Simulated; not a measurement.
Values are calculated unless marked as measured or tabulated.
The einsteinium ion Es59+, 40 electrons, occupied as [Kr] 4d4.

Level of theory: non-relativistic Kohn-Sham, r2SCAN, spin-polarised, spherical densities, point nucleus; open shells are filled with parallel spins first (spin-orbit coupling, left out, can overturn this in heavy ions); meta-GGA in the generalised Kohn-Sham scheme; relativity is left out, which matters for an element this heavy (a radial shooting solver on a logarithmic mesh with Libxc functionals).

Energy parts (eV):
total: -756420.55
kinetic: 756356.49
electron-nucleus: -1644578.13
Hartree: 141423.75
exchange-correlation: -9622.67

Orbitals (lengths in bohr, moments of r in powers of bohr):
| orbital | occ. | eigenvalue (eV) | <r^4> | <r^2> | <1/r> |
|---|---|---|---|---|---|
| 1s up | 1 | -120412.2 | 2.441e-07 | 0.0003114 | 98.43 |
| 1s down | 1 | -120412.1 | 2.441e-07 | 0.0003114 | 98.43 |
| 2s up | 1 | -23956.29 | 0.00003752 | 0.004744 | 23.45 |
| 2s down | 1 | -23944.26 | 0.00003753 | 0.004744 | 23.45 |
| 2p up | 3 | -23333.57 | 0.00002317 | 0.003478 | 23.48 |
| 2p down | 3 | -23324.75 | 0.00002316 | 0.003477 | 23.48 |
| 3s up | 1 | -8501.085 | 0.001096 | 0.02736 | 9.471 |
| 3s down | 1 | -8497.584 | 0.001090 | 0.02730 | 9.480 |
| 3p up | 3 | -8206.349 | 0.0009371 | 0.02481 | 9.424 |
| 3p down | 3 | -8202.532 | 0.0009326 | 0.02476 | 9.428 |
| 3d up | 5 | -7667.851 | 0.0005795 | 0.01856 | 9.346 |
| 3d down | 5 | -7660.146 | 0.0005783 | 0.01855 | 9.344 |
| 4s up | 1 | -4145.079 | 0.01405 | 0.1012 | 4.823 |
| 4s down | 1 | -4124.582 | 0.01416 | 0.1016 | 4.805 |
| 4p up | 3 | -4005.986 | 0.01353 | 0.09857 | 4.770 |
| 4p down | 3 | -3984.732 | 0.01364 | 0.09895 | 4.755 |
| 4d up | 4 | -3759.109 | 0.01189 | 0.09072 | 4.671 |
| 4d down | 0 | -3736.827 | 0.01197 | 0.09098 | 4.667 |

The highest occupied level is 4d up at -3759.1 eV. Virial ratio -V/T = 2.00008. Spin moment in Bohr magnetons: 4. Summed over all electrons, <r^2> = 1.578 bohr^2, which gives a Langevin (diamagnetic) susceptibility term of -1.25 x 10^-6 cm^3/mol. The density falls to 0.001 e/bohr^3 at r = 0.79 bohr. The spin density at the nucleus is -3.27 e/bohr^3 (1s -0.44, 2s -14.30, 3s -14.22, 4s 25.69). The electron density at the nucleus is 7.026e+05 e/bohr^3.

The calculation behind this took 0.16 s of wall time on one thread (processor not recorded).
